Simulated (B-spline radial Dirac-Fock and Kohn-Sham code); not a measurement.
Kohn-Sham estimates against Dirac-Fock for the levels of Ra³⁷⁺

System: radium as Ra³⁷⁺ in the configuration [Kr] 4d10 4f5.

The density-functional columns are spherical, spin-unpolarised Dirac-Kohn-Sham results without Breit or QED terms: −ε is minus the orbital energy of the initial state and ΔSCF the difference of two total energies. The reference in the last column comes from Dirac-Fock ΔSCF + Breit + QED. All numbers are from a radial finite-basis atomic code, in eV; a selection of levels is shown. For the 1s level of heavy atoms much of the gap between ΔSCF and the reference is the Breit and QED part, -630.4 eV here; for other levels the error of the functional can be larger.

```tsv
level	LDA −ε	LDA ΔSCF	Dirac-Fock
1s	105251.0	105991.6	105368.2
2s	20488.1	20648.1	20692.3
2p1/2	19800.1	20002.0	19938.3
2p3/2	16727.7	16893.2	16898.5
3s	6134.8	6197.2	6260.0
3p1/2	5820.7	5887.0	5923.0
3p3/2	5115.3	5175.1	5217.1
3d3/2	4605.4	4674.3	4683.3
3d5/2	4458.8	4525.5	4539.1
4s	2454.0	2487.4	2521.0
4p1/2	2313.8	2347.5	2369.3
4p3/2	2110.7	2142.1	2165.9
4d3/2	1885.0	1917.0	1921.5
4d5/2	1844.7	1876.0	1881.7
4f	1554.9	1588.4	1586.0
```

Values without a named source are computed, but for edge energies of neutral atoms, which are taken from tables.
